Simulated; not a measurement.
# Relative stability

Two isomers of CH$_{5}$B$_{3}$, singlet, relaxed at PBE0-D4/def2-TZVP (vibrations not checked).

A:

B1  (-0.112, 1.667, -0.582)
B2  (0.035, 0.099, -0.073)
C3  (0.745, -1.162, -0.222)
B4  (-0.235, -1.362, 0.783)
H5  (0.511, 2.552, -0.070)
H6  (-0.832, 1.964, -1.491)
H7  (1.542, -1.594, -0.795)
H8  (-0.805, -2.016, 1.589)
H9  (-0.850, -0.148, 0.861)
(Å)

B:

```json
{"atom": "C1", "x (Å)": "-0.4380", "y (Å)": "1.3295", "z (Å)": "-0.9885"}
{"atom": "B2", "x (Å)": "0.2862", "y (Å)": "0.3266", "z (Å)": "-0.0700"}
{"atom": "B3", "x (Å)": "0.3474", "y (Å)": "-1.4021", "z (Å)": "-0.1733"}
{"atom": "B4", "x (Å)": "1.0236", "y (Å)": "-0.5216", "z (Å)": "0.8850"}
{"atom": "H5", "x (Å)": "-0.9860", "y (Å)": "0.8443", "z (Å)": "-1.8009"}
{"atom": "H6", "x (Å)": "-1.1532", "y (Å)": "1.9254", "z (Å)": "-0.4142"}
{"atom": "H7", "x (Å)": "0.2794", "y (Å)": "2.0220", "z (Å)": "-1.4381"}
{"atom": "H8", "x (Å)": "-0.0418", "y (Å)": "-2.3076", "z (Å)": "-0.8262"}
{"atom": "H9", "x (Å)": "1.1465", "y (Å)": "-1.7615", "z (Å)": "0.9197"}
```

Program: an electronic-structure code. Basis: def2-TZVPP. Cores are frozen in the correlated methods. B3LYP uses VWN-RPA correlation.

Which structure is lower at CCSD(T), and by how much? (Judge from chemistry; the value comes from the calculation.)

By the calculation: A, by 16.59 kcal/mol (electronic energy, against the other). By their contacts, A is CH₅B₃ ([BH2][B]12[H][BH]1[CH]2) and B is CH₅B₃ ([CH3][B]1[B]2[H][BH]12).

All methods give the same order:

```tsv
method	E(B) − E(A) (kcal/mol)
PBE-D4	15.08
r2SCAN-D4	17.54
PBE0-D4	18.17
B3LYP-D4	21.38
wB97M-V	20.24
HF	33.88
MP2	16.31
CCSD	19.49
CCSD(T)	16.59
```

The T1 diagnostic stays at or below 0.013. The restricted Hartree–Fock reference is unstable towards an unrestricted one at one or more of these structures.

Labels in which every atom is bracketed show which atoms are joined, not bond orders.

Wall time of the runs with 9 atoms in the input: PBE-D4/def2-TZVPP (2 runs), 2 to 3 s each; PBE0-D4/def2-TZVPP (2 runs), 2.4 to 4 s each; B3LYP-D4/def2-TZVPP (2 runs), 2.6 to 4.2 s each; r2SCAN-D4/def2-TZVPP (2 runs), 3.4 to 5.5 s each; wB97M-V/def2-TZVPP (2 runs), 8.5 to 12 s each; CCSD(T)/def2-TZVPP (2 runs), 39 to 45 s each. They ran on 2 threads of Arm Neoverse V1 or Intel Xeon Platinum 8259CL. The times give a sense of scale, and aren't a controlled comparison. The hosts were shared, so the times are rough. The program was a development build.
